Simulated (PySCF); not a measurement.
Lowest singlet excitation (eV) of eight silicon and germanium compounds: TDDFT-PBE beside TDDFT-M06-2X, computed with PySCF for isolated molecules in the bases named; differences from unrounded values. The eight are the first of their class met in an unordered collection, after screening for sound electronic states; none was chosen by its value. Each molecule has one DFT geometry for both levels.

| molecule | basis | TDDFT-M06-2X |
|---|---|---|
| C2H4FNOSi, SMILES O=C/N=C/[SiH2]F | def2-SVPD | 3.61 |
| 2,2-difluoro-1-silylethanone (C2H4F2OSi), SMILES O=C([SiH3])C(F)F | def2-SVPD | 3.02 |
| trisilylamine (H₉NSi₃), SMILES [SiH3]N([SiH3])[SiH3] | def2-SVPD | 6.16 |
| C₃H₆FNSi, SMILES F[SiH2]N1CC=C1 | def2-SVPD | 5.99 |
| C₂H₇FSi₂, SMILES [SiH3][SiH2]/C=C\F | def2-SVPD | 6.35 |
| BFH₄O₃Si, SMILES OB(O)O[SiH2]F | def2-SVPD | 8.36 |
| CH₃FO₃Si, SMILES O[Si@H](OC=O)F | def2-SVPD | 5.56 |
| CH8N2Si3, SMILES N[Si@@H]1N=C([SiH3])[SiH2]1 | def2-SVPD | 2.76 |

### Question
Estimate the TDDFT-PBE values and say how TDDFT-PBE differs from TDDFT-M06-2X over the set. (The exact figures need the calculation; the answer reports its results.)

### Answer

```
molecule                                                           TDDFT-PBE  difference
-----------------------------------------------------------------  ---------  ----------
C2H4FNOSi, SMILES O=C/N=C/[SiH2]F                                       3.06       -0.55
2,2-difluoro-1-silylethanone (C2H4F2OSi), SMILES O=C([SiH3])C(F)F       3.12        0.09
trisilylamine (H₉NSi₃), SMILES [SiH3]N([SiH3])[SiH3]                    5.21       -0.95
C₃H₆FNSi, SMILES F[SiH2]N1CC=C1                                         5.10       -0.89
C₂H₇FSi₂, SMILES [SiH3][SiH2]/C=C\F                                     5.58       -0.78
BFH₄O₃Si, SMILES OB(O)O[SiH2]F                                          6.89       -1.47
CH₃FO₃Si, SMILES O[Si@H](OC=O)F                                         5.47       -0.09
CH8N2Si3, SMILES N[Si@@H]1N=C([SiH3])[SiH2]1                            2.87        0.11
```
TDDFT-PBE lies below TDDFT-M06-2X in 6 and above it in 2 of the eight; the mean signed difference is -0.57 and the largest -1.47 eV.
